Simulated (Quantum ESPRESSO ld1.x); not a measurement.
Input (ld1.x (Quantum ESPRESSO 7.5)):

```
 &input
    atom='Am',
    iswitch=1,
    rel=1,
    lsd=1,
    dft='PW',
    config='[Rn] 5f2 6d3 7s2 7p2',
    prefix='ld1',
    max_out_wfc=37,
    file_charge='ld1.rho',
 /
```

It prints:

```
     Program LD1 v.7.5 starts

     --------------------------- All-electron run ----------------------------

     scalar relativistic calculation

     atomic number is 95.00
     dft =PW   lsd =1 sic =0 latt =0  beta=0.20 tr2=1.0E-14
     Exchange-correlation= PW
                           (   1   4   0   0   0   0   0)
     mesh =2145 r(mesh) =  99.29777 a.u. xmin = -8.00 dx = 0.00800
     1 Ry =  13.60569312 eV, c = 137.03599908

     n l     nl                  e(Ry)          e(Ha)          e(eV)
     1 0     1S 1( 1.00)     -9231.4477     -4615.7238   -125600.2442
     2 0     2S 1( 1.00)     -1749.4732      -874.7366    -23802.7959
     2 1     2P 1( 3.00)     -1435.9116      -717.9558    -19536.5729
     3 0     3S 1( 1.00)      -448.1304      -224.0652     -6097.1249
     3 1     3P 1( 3.00)      -361.8491      -180.9246     -4923.2079
     4 0     4S 1( 1.00)      -118.0610       -59.0305     -1606.3022
     4 1     4P 1( 3.00)       -89.9257       -44.9629     -1223.5020
     3 2     3D 1( 5.00)      -290.9662      -145.4831     -3958.7972
     5 0     5S 1( 1.00)       -28.4463       -14.2231      -387.0313
     5 1     5P 1( 3.00)       -19.5314        -9.7657      -265.7387
     4 2     4D 1( 5.00)       -63.0150       -31.5075      -857.3630
     6 0     6S 1( 1.00)        -5.4038        -2.7019       -73.5220
     5 2     5D 1( 5.00)       -10.4892        -5.2446      -142.7124
     4 3     4F 1( 7.00)       -34.9565       -17.4783      -475.6075
     6 1     6P 1( 3.00)        -3.0061        -1.5030       -40.9000
     5 3     5F 1( 2.00)        -2.0785        -1.0392       -28.2788
     6 2     6D 1( 3.00)        -0.7866        -0.3933       -10.7016
     7 0     7S 1( 1.00)        -0.6863        -0.3432        -9.3378
     7 1     7P 1( 2.00)        -0.2557        -0.1279        -3.4795
     1 0     1S 2( 1.00)     -9231.4468     -4615.7234   -125600.2320
     2 0     2S 2( 1.00)     -1749.4656      -874.7328    -23802.6921
     2 1     2P 2( 3.00)     -1435.9046      -717.9523    -19536.4773
     3 0     3S 2( 1.00)      -448.1063      -224.0532     -6096.7974
     3 1     3P 2( 3.00)      -361.8241      -180.9120     -4922.8674
     4 0     4S 2( 1.00)      -118.0396       -59.0198     -1606.0111
     4 1     4P 2( 3.00)       -89.9053       -44.9527     -1223.2243
     3 2     3D 2( 5.00)      -290.9439      -145.4720     -3958.4937
     5 0     5S 2( 1.00)       -28.3614       -14.1807      -385.8766
     5 1     5P 2( 3.00)       -19.4302        -9.7151      -264.3614
     4 2     4D 2( 5.00)       -62.9923       -31.4961      -857.0538
     6 0     6S 2( 1.00)        -5.2534        -2.6267       -71.4765
     5 2     5D 2( 5.00)       -10.3725        -5.1863      -141.1254
     4 3     4F 2( 7.00)       -34.9275       -17.4638      -475.2133
     6 1     6P 2( 3.00)        -2.8479        -1.4240       -38.7481
     5 3     5F 2( 0.00)        -1.9391        -0.9695       -26.3826
     6 2     6D 2( 0.00)        -0.6334        -0.3167        -8.6176
     7 0     7S 2( 1.00)        -0.5621        -0.2811        -7.6480
     7 1     7P 2( 0.00)        -0.1713        -0.0857        -2.3310

     final scf error:  9.4E-15 reached in  25 iterations

     Etot =  -60747.329640 Ry,  -30373.664820 Ha, -826509.525126 eV
     Total magnetization:    7.00 Bohr mag.

     Ekin =   72582.261199 Ry,   36291.130599 Ha,  987531.972041 eV
     Encl = -154663.134214 Ry,  -77331.567107 Ha,-2104299.141549 eV
     Eh   =   22301.661576 Ry,   11150.830788 Ha,  303429.563533 eV
     Exc  =    -968.118201 Ry,    -484.059101 Ha,  -13171.919150 eV

     normalization and overlap integrals

     s(1S/1S) =  1.000000  <r> =   0.0130  <r2> =    0.0002  r(max) =   0.0076
     s(1S/2S) = -0.058805
     s(1S/3S) = -0.025634
     s(1S/4S) = -0.013093
     s(1S/5S) = -0.006706
     s(1S/6S) = -0.003210
     s(1S/7S) = -0.001269
     s(2S/2S) =  1.000000  <r> =   0.0545  <r2> =    0.0035  r(max) =   0.0459
     s(2S/3S) = -0.016999
     s(2S/4S) = -0.008249
     s(2S/5S) = -0.004173
     s(2S/6S) = -0.001991
     s(2S/7S) = -0.000787
     s(2P/2P) =  1.000000  <r> =   0.0513  <r2> =    0.0032  r(max) =   0.0397
     s(2P/3P) = -0.012663
     s(2P/4P) = -0.005866
     s(2P/5P) = -0.002856
     s(2P/6P) = -0.001262
     s(2P/7P) = -0.000416
     s(3S/3S) =  1.000000  <r> =   0.1409  <r2> =    0.0227  r(max) =   0.1298
     s(3S/4S) = -0.006151
     s(3S/5S) = -0.002985
     s(3S/6S) = -0.001411
     s(3S/7S) = -0.000557
     s(3P/3P) =  1.000000  <r> =   0.1459  <r2> =    0.0247  r(max) =   0.1340
     s(3P/4P) = -0.005009
     s(3P/5P) = -0.002339
     s(3P/6P) = -0.001025
     s(3P/7P) = -0.000337
     s(4S/4S) =  1.000000  <r> =   0.3039  <r2> =    0.1042  r(max) =   0.2888
     s(4S/5S) = -0.002202
     s(4S/6S) = -0.001011
     s(4S/7S) = -0.000397
     s(4P/4P) =  1.000000  <r> =   0.3290  <r2> =    0.1229  r(max) =   0.3104
     s(4P/5P) = -0.001767
     s(4P/6P) = -0.000754
     s(4P/7P) = -0.000247
     s(3D/3D) =  1.000000  <r> =   0.1329  <r2> =    0.0206  r(max) =   0.1097
     s(3D/4D) = -0.003683
     s(3D/5D) = -0.001546
     s(3D/6D) = -0.000536
     s(5S/5S) =  1.000000  <r> =   0.6238  <r2> =    0.4347  r(max) =   0.5934
     s(5S/6S) = -0.000684
     s(5S/7S) = -0.000264
     s(5P/5P) =  1.000000  <r> =   0.7022  <r2> =    0.5529  r(max) =   0.6637
     s(5P/6P) = -0.000502
     s(5P/7P) = -0.000162
     s(4D/4D) =  1.000000  <r> =   0.3407  <r2> =    0.1334  r(max) =   0.3129
     s(4D/5D) = -0.001308
     s(4D/6D) = -0.000443
     s(6S/6S) =  1.000000  <r> =   1.3093  <r2> =    1.9087  r(max) =   1.2289
     s(6S/7S) = -0.000157
     s(5D/5D) =  1.000000  <r> =   0.8103  <r2> =    0.7434  r(max) =   0.7424
     s(5D/6D) = -0.000288
     s(4F/4F) =  1.000000  <r> =   0.3337  <r2> =    0.1299  r(max) =   0.2709
     s(4F/5F) = -0.000735
     s(6P/6P) =  1.000000  <r> =   1.5729  <r2> =    2.7679  r(max) =   1.4421
     s(6P/7P) = -0.000091
     s(5F/5F) =  1.000000  <r> =   1.1017  <r2> =    1.4259  r(max) =   0.9068
     s(6D/6D) =  1.000000  <r> =   2.2320  <r2> =    5.7022  r(max) =   1.8929
     s(7S/7S) =  1.000000  <r> =   3.1233  <r2> =   10.9291  r(max) =   2.7791
     s(7P/7P) =  1.000000  <r> =   4.3114  <r2> =   21.0327  r(max) =   3.7066
     s(1S/1S) =  1.000000  <r> =   0.0130  <r2> =    0.0002  r(max) =   0.0076
     s(1S/2S) = -0.058805
     s(1S/3S) = -0.025635
     s(1S/4S) = -0.013092
     s(1S/5S) = -0.006715
     s(1S/6S) = -0.003217
     s(1S/7S) = -0.001222
     s(2S/2S) =  1.000000  <r> =   0.0545  <r2> =    0.0035  r(max) =   0.0459
     s(2S/3S) = -0.016999
     s(2S/4S) = -0.008248
     s(2S/5S) = -0.004178
     s(2S/6S) = -0.001995
     s(2S/7S) = -0.000758
     s(2P/2P) =  1.000000  <r> =   0.0513  <r2> =    0.0032  r(max) =   0.0397
     s(2P/3P) = -0.012663
     s(2P/4P) = -0.005866
     s(2P/5P) = -0.002860
     s(2P/6P) = -0.001264
     s(2P/7P) = -0.000373
     s(3S/3S) =  1.000000  <r> =   0.1409  <r2> =    0.0227  r(max) =   0.1298
     s(3S/4S) = -0.006151
     s(3S/5S) = -0.002989
     s(3S/6S) = -0.001414
     s(3S/7S) = -0.000536
     s(3P/3P) =  1.000000  <r> =   0.1459  <r2> =    0.0247  r(max) =   0.1340
     s(3P/4P) = -0.005009
     s(3P/5P) = -0.002343
     s(3P/6P) = -0.001027
     s(3P/7P) = -0.000302
     s(4S/4S) =  1.000000  <r> =   0.3039  <r2> =    0.1042  r(max) =   0.2888
     s(4S/5S) = -0.002205
     s(4S/6S) = -0.001013
     s(4S/7S) = -0.000382
     s(4P/4P) =  1.000000  <r> =   0.3290  <r2> =    0.1229  r(max) =   0.3104
     s(4P/5P) = -0.001770
     s(4P/6P) = -0.000755
     s(4P/7P) = -0.000221
     s(3D/3D) =  1.000000  <r> =   0.1329  <r2> =    0.0206  r(max) =   0.1097
     s(3D/4D) = -0.003684
     s(3D/5D) = -0.001549
     s(3D/6D) = -0.000530
     s(5S/5S) =  1.000000  <r> =   0.6233  <r2> =    0.4340  r(max) =   0.5934
     s(5S/6S) = -0.000686
     s(5S/7S) = -0.000254
     s(5P/5P) =  1.000000  <r> =   0.7015  <r2> =    0.5518  r(max) =   0.6637
     s(5P/6P) = -0.000504
     s(5P/7P) = -0.000146
     s(4D/4D) =  1.000000  <r> =   0.3406  <r2> =    0.1334  r(max) =   0.3129
     s(4D/5D) = -0.001311
     s(4D/6D) = -0.000438
     s(6S/6S) =  1.000000  <r> =   1.3072  <r2> =    1.9029  r(max) =   1.2191
     s(6S/7S) = -0.000152
     s(5D/5D) =  1.000000  <r> =   0.8090  <r2> =    0.7411  r(max) =   0.7424
     s(5D/6D) = -0.000285
     s(4F/4F) =  1.000000  <r> =   0.3336  <r2> =    0.1298  r(max) =   0.2709
     s(4F/5F) = -0.000738
     s(6P/6P) =  1.000000  <r> =   1.5714  <r2> =    2.7640  r(max) =   1.4306
     s(6P/7P) = -0.000082
     s(5F/5F) =  1.000000  <r> =   1.0975  <r2> =    1.4151  r(max) =   0.9068
     s(6D/6D) =  1.000000  <r> =   2.2651  <r2> =    5.9069  r(max) =   1.8929
     s(7S/7S) =  1.000000  <r> =   3.2124  <r2> =   11.6113  r(max) =   2.8239
     s(7P/7P) =  1.000000  <r> =   4.6735  <r2> =   25.0068  r(max) =   3.8579

     ------------------------ End of All-electron run ------------------------
```

Run on one thread of a shared host, so times are rough (Intel(R) Xeon(R) Processor @ 2.60GHz): 0.96 s of CPU time, 2.1 s wall, 25 iterations on 2145 mesh points.
